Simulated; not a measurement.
`ClB[SiH]1C[SiH2]1` + `[CH3][Al]([CH3])[OH]` → `[CH3][Al]([CH3])[O]BCl` + `C1[SiH2][SiH2]1`  (cleavage of the B–Si bond)

Gas-phase electronic energies from the program, PBE0-D4/def2-TZVP geometries. CCSD(T)/CBS adds triple-zeta CCSD(T) − MP2 to the extrapolated MP2 energy (def2 sets, frozen cores). Functionals use def2-TZVPP. B3LYP here is the variant with VWN-RPA as its local correlation; programs differ in this. Each species was taken in one conformer, which may not be the lowest. Close contacts that the SMILES don't draw, and that count in the energies: Cl···Al 2.55 Å in `[CH3][Al]([CH3])[O]BCl`.

(1) Is it downhill or uphill in electronic energy at CCSD(T)/CBS, and by how much? (Best estimate.)

(2) What do these levels give: PBE-D4, B3LYP, MP2/def2-TZVPP, SCS-MP2/def2-QZVPP, HF/CBS(def2), CCSD/CBS(def2)? (An estimate is asked.)

Largest T1 diagnostic among the species: 0.015.

Results:

(1) Computed: Downhill: ΔE = -38.0 kcal/mol.

(2) The calculation gave: PBE-D4 -34.5, B3LYP -37.2, MP2/def2-TZVPP -38.7, SCS-MP2/def2-QZVPP -39.4, HF/CBS(def2) -42.7, CCSD/CBS(def2) -38.5 kcal/mol.

From PBE to PBE0 (25 % exact exchange), in def2-TZVPP and without D4, ΔE moves by −2.1 kcal/mol. In def2-TZVPP, CCSD(T) changes the Hartree–Fock value by +4.0 kcal/mol (the triples alone add +0.5 kcal/mol) and MP2 changes it by +3.6 kcal/mol.

Wall times of runs on species here (9 to 13 atoms): PBE-D4/def2-TZVPP single point (4 runs), 2.3 to 5.5 s each on 2 to 4 threads, plus one NVIDIA H100 GPU for one of the runs; PBE0-D4/def2-TZVP vibrational analysis (2 runs), 73 s to 4.7 min each on 2 threads. They ran on various AMD EPYC and Arm Neoverse processors (where recorded). Some hosts and some GPUs were shared with other jobs. The program was a development build.
